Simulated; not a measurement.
Values are calculated unless marked as measured or tabulated.
Species: Re2+. Configuration: [Xe] 4f14 5d5. Code: a radial shooting solver on a logarithmic mesh with Libxc functionals. Model: scalar-relativistic Kohn-Sham, LDA (Slater exchange, Perdew-Wang correlation), spin-polarised, spherical densities, point nucleus; open shells are filled with parallel spins first (spin-orbit coupling, left out, can overturn this in heavy ions).

Local quantities along the radius. ELF = 1/(1 + alpha^2) is the electron localisation function; alpha = (tau - tau_W)/tau_unif compares the Pauli kinetic energy density with that of the uniform gas (summed over spins); s = |grad rho|/(2 (3 pi^2)^(1/3) rho^(4/3)) is the reduced gradient; r v_xc is r times the local exchange-correlation potential of spin up (hartree bohr); -r V(r) is the screened charge that the Kohn-Sham potential of spin up presents (atomic units). tau is taken from the large components.

r (bohr),ELF,alpha,s,r v_xc,-r V(r)
0.0006714,1.000,0.02196,1.120,-0.06101,74.69
0.0009027,0.999,0.02273,0.9420,-0.07851,74.58
0.001223,0.999,0.02418,0.8070,-0.1013,74.43
0.001645,0.999,0.02655,0.7124,-0.1291,74.23
0.002229,0.999,0.03051,0.6457,-0.1644,73.95
0.002997,0.999,0.03685,0.6056,-0.2059,73.59
0.004062,0.998,0.04799,0.5872,-0.2558,73.09
0.005461,0.995,0.06767,0.5903,-0.3105,72.44
0.007342,0.989,0.1063,0.6146,-0.3682,71.60
0.009951,0.964,0.1932,0.6606,-0.4254,70.48
0.01338,0.865,0.3944,0.7132,-0.4728,69.08
0.01813,0.577,0.8566,0.7144,-0.5119,67.26
0.02438,0.342,1.387,0.5511,-0.5572,65.03
0.03304,0.426,1.162,0.3192,-0.6447,62.22
0.04442,0.677,0.6915,0.2967,-0.7654,58.88
0.05972,0.728,0.6111,0.4120,-0.8642,54.92
0.08094,0.472,1.058,0.4774,-0.9072,50.18
0.1088,0.371,1.302,0.2717,-0.9804,44.96
0.1475,0.667,0.7072,0.2516,-1.144,39.06
0.1983,0.653,0.7291,0.4635,-1.196,33.03
0.2687,0.272,1.636,0.3914,-1.147,26.72
0.3613,0.566,0.8753,0.1660,-1.318,20.68
0.4857,0.704,0.6491,0.3764,-1.431,15.15
0.6583,0.440,1.128,0.5806,-1.298,10.70
0.8851,0.375,1.292,0.4871,-1.210,7.557
1.2,0.625,0.7751,0.5510,-1.230,5.342
1.613,0.577,0.8559,0.8296,-1.153,3.987
2.186,0.357,1.341,1.261,-0.9670,3.208
2.939,0.143,2.447,2.178,-0.7223,2.770
3.951,0.022,6.683,4.929,-0.4488,2.454
5.354,0.001,35.99,15.87,-0.2067,2.207
7.199,0.000,428.5,74.44,-0.06569,2.066

On this mesh the ELF has minima near r = 0.024, 0.094, 0.27, 0.77 bohr, which separate the shells, and maxima near 0.052 (0.74), 0.17 (0.72), 0.49 (0.70), 1.4 (0.64).

Self-consistent cycle (total energy in hartree, residual of the potential): 1: -16659.78569, 2e+01; 2: -16678.22943, 7e+00; 3: -16681.75719, 9e-01; 4: -16681.66599, 1e+00; 5: -16681.77074, 2e-01; 6: -16681.77998, 9e-02; 7: -16681.78083, 5e-02; 8: -16681.78122, 4e-03; 9: -16681.78123, 8e-05; 10: -16681.78123, 8e-05; 11: -16681.78123, 3e-05; 12: -16681.78123, 3e-06; 13: -16681.78123, 4e-08; 14: -16681.78123, 2e-08; 15: -16681.78123, 5e-09.

Time and hardware: the run behind this needed 0.45 s (wall time) on one thread (processor not recorded).
